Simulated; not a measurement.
**Worked example: C2H9NSi + C2H10OSi3 → C2H8OSi + C2H11NSi3**

Gas-phase species: C2H9NSi `CC[SiH2]N`, singlet; C2H10OSi3 `C=C[Si](O)([SiH3])[SiH3]`, singlet; C2H8OSi `CC[SiH2]O`, singlet; C2H11NSi3 `C=C[Si](N)([SiH3])[SiH3]`, singlet. The partners trade NH2 for OH; both sit on Si, so the bond types are kept.

Shapes, held fixed at every level: PBE0-D4/def2-TZVP. Flexible molecules stand in one conformer, not always the lowest. Programs: an electronic-structure code. Electronic energies: no zero-point or thermal term.

At CCSD(T)/CBS estimate; 1 Eh = 2625.50 kJ/mol:

| species | energy (Eh) |
| --- | --- |
| C2H9NSi | -425.338987 |
| C2H10OSi3 | -1024.549659 |
| C2H8OSi | -445.225896 |
| C2H11NSi3 | -1004.665321 |

Q: Work out ΔE of the reaction at this level.

A: 
1. Products less reactants: (-445.225896) + (-1004.665321) − [(-425.338987) + (-1024.549659)] = -0.002571 Eh = -6.8 kJ/mol.

Other levels give -8.8 (MP2/def2-SVP) to -4.5 kJ/mol (HF/def2-TZVPP). No measured value is set beside it here. The CBS estimate extrapolates MP2 from def2-TZVPP and def2-QZVPP and adds CCSD(T) − MP2 in the triple-zeta set, cores frozen.

Run times: 31 timed runs behind this (inputs of 12 to 17 atoms) took 1.3 s to 2.3 min of wall time each (median 3.7 s), on 2 to 4 threads of Arm Neoverse V1 or Intel Xeon Platinum 8581C (where recorded), plus one NVIDIA H100 GPU for 15 of the runs. Some hosts and some GPUs were shared, and the program was a development build.
